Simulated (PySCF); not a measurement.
## Structure from NMR data

The spectra below were simulated for a compound C₃H₄BrF.

1H NMR (600 MHz, computed): δ 6.70 (ddt, J = 89.5, 5.9, 1.0 Hz, 1H), 5.08 (dtd, J = 31.2, 10.5, 5.9 Hz, 1H), 4.02 (ddd, J = 10.5, 2.7, 1.0 Hz, 2H).

13C{1H} NMR (computed): δ 159.5 (CH, d, J = 346.8 Hz), 116.1 (CH, d, J = 1.5 Hz), 33.0 (CH2, d, J = 9.2 Hz).

Equivalent nuclei averaged, relativity neglected, in vacuum, one conformer. Shielding tensors at PBE0/pcSseg-1 (GIAO); spin–spin couplings from B3LYP/pcJ-1 (pcSseg-1 on Br); structure optimised with PBE0-D3(BJ)/def2-SVP; PySCF 2.14.0 with density-fitted response routines.

Shifts are taken against calculated references (same method and geometry level): 1H (31.27 ppm), 13C (184.41 ppm) against TMS.

Question: Deduce the structure.

Answer: 
1. Rings plus π bonds: 1 (no ring in the answer).
2. 3 carbon signals for 3 carbons: no two carbons are equivalent.
3. Carbon types of the structure: 2 × CH, 1 × CH2, which accounts for all hydrogens.
4. δC 159.5, 116.1: alkene CH; as expected for a trigonal carbon in a double bond.
5. δC 33.0: allylic sp3 CH2 bonded to Br.
6. δH 6.70, 5.08: hydrogen on an alkene CH; olefinic region.
7. δH 4.02: hydrogen on an allylic sp3 CH2 bonded to Br; its carbon carries Br, an electronegative neighbour.
8. The protons at 5.08 and 4.02 share a coupling of 10.5 Hz (vicinal).
9. The protons at 6.70 and 5.08 share a coupling of 5.9 Hz (vicinal, cis across C=C).

The compound is SMILES F/C=C\CBr.

The data come from this structure; uniqueness wasn't tested.

Spin–orbit coupling is missing: it shields a carbon bonded to bromine, so the measured shift of such a carbon is lower than the computed one. Common functionals overestimate the size of one-bond C–F couplings by tens of Hz; these are unscaled. Splittings below 1 Hz are ignored in the labels, and close J values are merged. Unscaled 3J(H,H) at this level run about 10 % above measured values. Shifts are as computed. Against solution values, carbons near 30 ppm lie about +2 ppm off and those near 130 ppm about +5 ppm; carbons on Br a further +13 ppm. Of 1211 compounds with measured shifts, 218 miss one by over three times the rms of a fit or turn the order of signals round; such compounds aren't used in these exercises. Couplings across =CH–CH2 type bonds come from one rotamer and its mirror image, and can be 1–2 Hz further off.

Timing: of two timed runs behind this (inputs of 9 atoms), the shorter needed 17 s of wall time and the longer 43 s, on one thread (processor not recorded). Of these: PBE0/pcSseg-1 NMR shielding, 17 s.
